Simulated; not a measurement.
Species: Pu13+. Configuration: [Hg] 6d1 (not the ground configuration).

Calculated with a radial shooting solver on a logarithmic mesh with Libxc functionals: scalar-relativistic Kohn-Sham, LDA (Slater exchange, Perdew-Wang correlation), spin-polarised, spherical densities, finite nucleus; open shells are filled with parallel spins first (spin-orbit coupling, left out, can overturn this in heavy ions); Fermi nuclear charge, rms radius 5.8948 fm.

Energy parts (eV):
part                       energy
total                  -802451.87
kinetic                 950897.11
electron-nucleus      -2019981.39
Hartree                 279350.70
exchange-correlation    -12718.29

Orbitals (lengths in bohr, moments of r in powers of bohr; <r^-3> diverges for s and p1/2; r(90%) holds 90 % of the orbital's charge):
orbital  occ.  eigenvalue (eV)  r(90%)   <1/r>  <r^-3>      <r^2>
1s up       1        -122313.2  0.0246   127.3       -  0.0002467
1s down     1        -122313.2  0.0246   127.3       -  0.0002467
2s up       1        -23246.97  0.0868   30.04       -   0.003674
2s down     1        -23246.90  0.0868   30.04       -   0.003674
2p up       3        -19229.30  0.0851   24.82   52030   0.003318
2p down     3        -19229.24  0.0851   24.82   52030   0.003318
3s up       1        -6080.365   0.211   11.06       -    0.02353
3s down     1        -6080.328   0.211   11.06       -    0.02353
3p up       3        -4970.332   0.221   9.594   12720    0.02541
3p down     3        -4970.293   0.221   9.594   12720    0.02541
3d up       5        -4033.817   0.208   8.881    1388    0.02119
3d down     5        -4033.764   0.208   8.881    1388    0.02119
4s up       1        -1734.161   0.442   4.839       -     0.1080
4s down     1        -1734.098   0.442   4.839       -     0.1080
4p up       3        -1371.201   0.482   4.236    3393     0.1266
4p down     3        -1371.139   0.482   4.236    3393     0.1266
4d up       5        -1015.734   0.511   3.829   339.1     0.1375
4d down     5        -1015.662   0.511   3.829   339.1     0.1375
4f up       7        -643.2149   0.524   3.493   76.72     0.1343
4f down     7        -643.1414   0.524   3.493   76.72     0.1343
5s up       1        -557.6499   0.891   2.224       -     0.4479
5s down     1        -557.4830   0.891   2.224       -     0.4478
5p up       3        -441.5397    1.00   1.929   860.2     0.5615
5p down     3        -441.3649    1.00   1.929   860.3     0.5612
5d up       5        -320.4881    1.16   1.645   74.51     0.7328
5d down     5        -320.2608    1.16   1.647   74.61     0.7313
6s up       1        -239.8172    1.70   1.098       -      1.671
6s down     1        -238.8669    1.70   1.103       -      1.660
6d up       1        -158.1771    2.24  0.8265   22.07      2.861
6d down     0        -156.5921    2.24  0.8287   22.24      2.855

The highest occupied level is 6d up at -158.18 eV. The electron density at the nucleus is 7.992e+06 e/bohr^3 (large components only). Summed over all electrons, <r^2> = 22.45 bohr^2, which gives a Langevin (diamagnetic) susceptibility term of -17.8 x 10^-6 cm^3/mol. The spin density at the nucleus is -30.80 e/bohr^3 (1s -0.38, 2s -1.22, 3s -0.04, 4s 0.56, 5s -0.52, 6s -29.20).

Cost: the run behind this took 0.25 s of wall time on one thread (processor not recorded).
